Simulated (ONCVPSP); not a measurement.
**niobium: ONCV pseudisation with PBE, scalar-relativistic reference atom.**

ONCVPSP 4.0.1 input, shortened (lines: element, Z, core and valence counts, functional; n l f; lmax; l rc ep ncon nbas qcut; lloc lpopt rc5 dvloc0; l nproj debl; icmod fcfact rcfact), PBE, scalar-relativistic:

```
  Nb 41.00    8    2        4      upf
    1    0    2.00
    2    0    2.00
    2    1    6.00
    3    0    2.00
    3    1    6.00
    3    2   10.00
    4    0    2.00
    4    1    6.00
    4    2    4.00
    5    0    0.50
    3
    0    2.25    0.00    3    7    2.30
    1    1.80    0.07    4    7    4.50
    2    2.30    0.00    3    8    5.50
    3    2.35    0.31    4    7    4.90
    4    5    1.65    3.00
    0    2    0.60
    1    2    1.50
    2    2    2.00
    3    1    2.40
    3    2.50    1.55
```

All-electron outer shells of the reference configuration (PBE, scalar-relativistic, ld1.x):

| shell | level (eV) | outermost node (bohr) | outermost maximum (bohr) |
| --- | --- | --- | --- |
| 4p | -37.58 | 0.54 | 1.12 |
| 5s | -6.61 | 1.40 | 3.00 |
| 4d | -6.03 | 0.55 | 1.49 |

Does the generator finish with these settings?

No. ONCVPSP 4.0.1 stopped with "ERROR pspot: first pseudo wave function has node, program will stop": the optimised pseudo-wave of the first projector has a node, so the radial equation cannot be inverted for a potential. It happened in the p channel.

Timing: the ONCVPSP run behind this lasted 0.73 s of wall time on one thread (processor not recorded).
